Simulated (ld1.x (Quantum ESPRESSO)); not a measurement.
## Pseudopotential generation for Pb: PAW, PBE, scalar-relativistic.

ld1.x (Quantum ESPRESSO) 7.5 was run on this input:

```
&input
   title='Pb', zed=82., rel=1, dft='PBE', iswitch=3,
   config='[Xe] 4f14 5d10 6s2 6p2',
   nld=4, rlderiv=2.45, eminld=-12.0, emaxld=5.0, deld=0.04
 /
 &inputp
   pseudotype=3, lpaw=.true., tm=.true., lloc=-1, rcloc=2.10,
   nlcc=.true., new_core_ps=.true.,
   which_augfun='BG', rmatch_augfun=0.40,
   file_pseudopw='Pb.UPF', file_wfcaegen='ae.wfc', file_wfcncgen='nc.wfc', file_beta='beta', file_chi='chi', file_wfcusgen='us.wfc'
 /
8
6S  1  0   2.00   0.00  2.10  2.25  0.0
6S  1  0   0.00  -0.10  2.10  2.25  0.0
6P  2  1   2.00   0.00  1.25  1.30  0.0
6P  2  1   0.00   0.35  1.25  1.30  0.0
5D  3  2  10.00   0.00  1.20  1.45  0.0
5D  3  2   0.00  -1.00  1.20  1.45  0.0
4F  4  3  14.00   0.00  0.55  0.75  0.0
4F  4  3   0.00  -9.35  0.55  0.75  0.0
 &test
   configts(1)='4f14 5d10 6s2 6p2'
 /
```

Command:

```bash
ld1.x < Pb.in > Pb.out
```

Output (shortened: banner, matrices, multipoles, cross overlaps and the repeated all-electron block are left out):

```
[... start of the log left out ...]
     s(4D/4D) =  1.000000  <r> =   0.4310  <r2> =    0.2143  r(max) =   0.3890
     s(4F/4F) =  1.000000  <r> =   0.4539  <r2> =    0.2467  r(max) =   0.3520
     s(5D/5D) =  1.000000  <r> =   1.3050  <r2> =    1.9863  r(max) =   1.0707
     s(6S/6S) =  1.000000  <r> =   2.3105  <r2> =    6.0709  r(max) =   1.9509
     s(6P/6P) =  1.000000  <r> =   3.3779  <r2> =   13.3649  r(max) =   2.6665

     ------------------------ End of All-electron run ------------------------

     --------------------- Generating PAW atomic setup --------------------

      Generating local potential from pseudized AE potential:
      Matching radius rcloc =   2.1000

      Local pseudo, rcloc= 2.103 Estimated cut-off energy=     5.68 Ry

      Computing core charge for nlcc:

       r > 0.26 : true rho core
      Core charge pseudized with two Bessel functions
      Integrated core pseudo-charge :  40.65
      Wfc-us  6S rcutus= 2.267  Estimated cut-off energy=     9.15 Ry
      Wfc-us  6S rcutus= 2.267  Estimated cut-off energy=    10.72 Ry
      Wfc-us  6P rcutus= 1.308  Estimated cut-off energy=    82.78 Ry
      Wfc-us  6P rcutus= 1.308  Estimated cut-off energy=    84.57 Ry
      Wfc-us  5D rcutus= 1.445  Estimated cut-off energy=    55.47 Ry
      Wfc-us  5D rcutus= 1.445  Estimated cut-off energy=    57.27 Ry
      Wfc-us  4F rcutus= 0.754  Estimated cut-off energy=   284.29 Ry
      Wfc-us  4F rcutus= 0.754  Estimated cut-off energy=   289.12 Ry
      l=   3 integral=    0.000029686 r(ikk)     2.238443488

 %%%%%%%%%%%%%%%%%%%%%%%%%%%%%%%%%%%%%%%%%%%%%%%%%%%%%%%%%%%%%%%%%%%%%%%%%%%%%%
     Error in routine compute_chi (1):
     chi too large beyond r_c
 %%%%%%%%%%%%%%%%%%%%%%%%%%%%%%%%%%%%%%%%%%%%%%%%%%%%%%%%%%%%%%%%%%%%%%%%%%%%%%

     stopping ...
```

The run stopped because the function χ = (ε − T − V_loc)φ does not vanish beyond the cutoff radius.

The run took about 0.67 s on one core of a shared server CPU.
